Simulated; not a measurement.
Program: an electronic-structure code.

The input (input.yaml):

```yaml
crystal:
  periodic: [false, false, false]
  atoms:
    - { symbol: O, position_ang: [1.759505, 0.680555, 0.836086] }
    - { symbol: C, position_ang: [1.242875, 0.135734, -0.236275] }
    - { symbol: Si, position_ang: [0.855502, -0.657819, -1.695383] }
    - { symbol: Si, position_ang: [-1.005911, -0.458457, -0.14736] }
    - { symbol: H, position_ang: [1.634097, 1.655661, 0.82612] }
    - { symbol: H, position_ang: [-0.91627, 0.285991, 1.162251] }
    - { symbol: H, position_ang: [-2.10812, 0.216939, -0.929708] }
    - { symbol: H, position_ang: [-1.461678, -1.858605, 0.18427] }
basis:
  gaussian: { orbitals: def2-SVP }
hamiltonian:
  xc: pbe
  dispersion: d4
neb:
  order_check: false
  images: 5
  f_tol: 0.05
  max_iterations: 8
  final_atoms:
    - { symbol: O, position_ang: [1.79144066, 0.57574151, 0.84580406] }
    - { symbol: C, position_ang: [1.10737501, 0.5634176, -0.27037992] }
    - { symbol: Si, position_ang: [0.40783872, 0.76626708, -1.81226367] }
    - { symbol: Si, position_ang: [-1.07998374, -0.22392016, -0.16687306] }
    - { symbol: H, position_ang: [2.24893763, -0.28395244, 0.98341501] }
    - { symbol: H, position_ang: [-2.27187823, 0.69299741, -0.03264916] }
    - { symbol: H, position_ang: [-1.55795857, -1.51833932, -0.78312879] }
    - { symbol: H, position_ang: [-0.64577148, -0.57221268, 1.23607653] }
  initial_path:
    images:
      - { positions_ang: [[1.759505, 0.680555, 0.836086], [1.242875, 0.135734, -0.236275], [0.855502, -0.657819, -1.695383], [-1.005911, -0.458457, -0.14736], [1.634097, 1.655661, 0.82612], [-0.91627, 0.285991, 1.162251], [-2.10812, 0.216939, -0.929708], [-1.461678, -1.858605, 0.18427]] }
      - { positions_ang: [[2.1378846, 0.90936817, 0.56267279], [1.39458742, 0.39264191, -0.00195626], [0.64639283, -0.31124591, -1.21352295], [-1.25275927, -0.55088362, -0.15994273], [2.28939762, 1.42562424, 0.73029193], [-1.48157879, 0.13163902, 1.0626802], [-2.20516763, -0.02939002, -1.11647349], [-1.52875678, -1.9677548, 0.13625152]] }
      - { positions_ang: [[2.51626421, 1.13818134, 0.28925957], [1.54629984, 0.64954982, 0.23236247], [0.43728365, 0.03532717, -0.7316629], [-1.49960754, -0.64331024, -0.17252546], [2.94469824, 1.19558749, 0.63446386], [-2.04688759, -0.02271295, 0.96310941], [-2.30221526, -0.27571904, -1.30323899], [-1.59583555, -2.07690459, 0.08823303]] }
      - { positions_ang: [[2.89464381, 1.36699451, 0.01584636], [1.69801226, 0.90645773, 0.46668121], [0.22817448, 0.38190026, -0.24980285], [-1.74645581, -0.73573686, -0.18510818], [3.59999886, 0.96555073, 0.53863579], [-2.61219638, -0.17706493, 0.86353861], [-2.39926289, -0.52204805, -1.49000448], [-1.66291433, -2.18605439, 0.04021455]] }
      - { positions_ang: [[2.52690943, 1.10324351, 0.29249893], [1.50113318, 0.79211102, 0.22099416], [0.28806256, 0.51002253, -0.77062313], [-1.52429846, -0.56513129, -0.17902981], [3.14964512, 0.54904967, 0.68689553], [-2.498757, 0.11295585, 0.56480935], [-2.11882812, -0.85414514, -1.25437925], [-1.32386671, -1.64810715, 0.43883521]] }
      - { positions_ang: [[2.15917504, 0.83949251, 0.56915149], [1.30425409, 0.67776431, -0.02469288], [0.34795064, 0.6381448, -1.2914434], [-1.3021411, -0.39452573, -0.17295144], [2.69929137, 0.13254862, 0.83515527], [-2.38531761, 0.40297663, 0.2660801], [-1.83839334, -1.18624223, -1.01875402], [-0.98481909, -1.11015992, 0.83745587]] }
      - { positions_ang: [[1.79144066, 0.57574151, 0.84580406], [1.10737501, 0.5634176, -0.27037992], [0.40783872, 0.76626708, -1.81226367], [-1.07998374, -0.22392016, -0.16687306], [2.24893763, -0.28395244, 0.98341501], [-2.27187823, 0.69299741, -0.03264916], [-1.55795857, -1.51833932, -0.78312879], [-0.64577148, -0.57221268, 1.23607653]] }
  n_images: 5
```

Command:

```bash
$ dft run input.yaml --threads 1 --pin off --max-ram 2048MiB --backend cpu --events-out ev --progress --plain --runs-dir out
```

Q: What does the program answer?

A: The program refused the input.

```
Error: YAML parse error: error: line 40 column 3: unknown field `n_images`, expected one of images, spring, climbing, order_check, relax_end_points, f_tol, exx_force_gate, max_iterations, max_displacement, density_extrapolation, optimiser, initial_path, freeze_fraction, magnetization_jump, magnetization_bend, levels_near_fermi, parallel_images, constraints, final_atoms
  --> <input>:40:3
   |
38 |       - { positions_ang: [[2.15917504, 0.83949251, 0.56915149], [1.…
39 |       - { positions_ang: [[1.79144066, 0.57574151, 0.84580406], [1.…
40 |   n_images: 5
   |   ^ unknown field `n_images`, expected one of images, spring, climbing, order_check, relax_end_points, f_tol, exx_force_gate, max_iterations, max_displacement, density_extrapolation, optimiser, initial_path, freeze_fraction, magnetization_jump, magnetization_bend, levels_near_fermi, parallel_images, constraints, final_atoms
```

Timing: the PBE-D4/def2-SVP path search behind this (8 atoms in its input) lasted 0.02 s of wall time on one thread of Arm Neoverse V1. The host was shared, and the program was a development build.
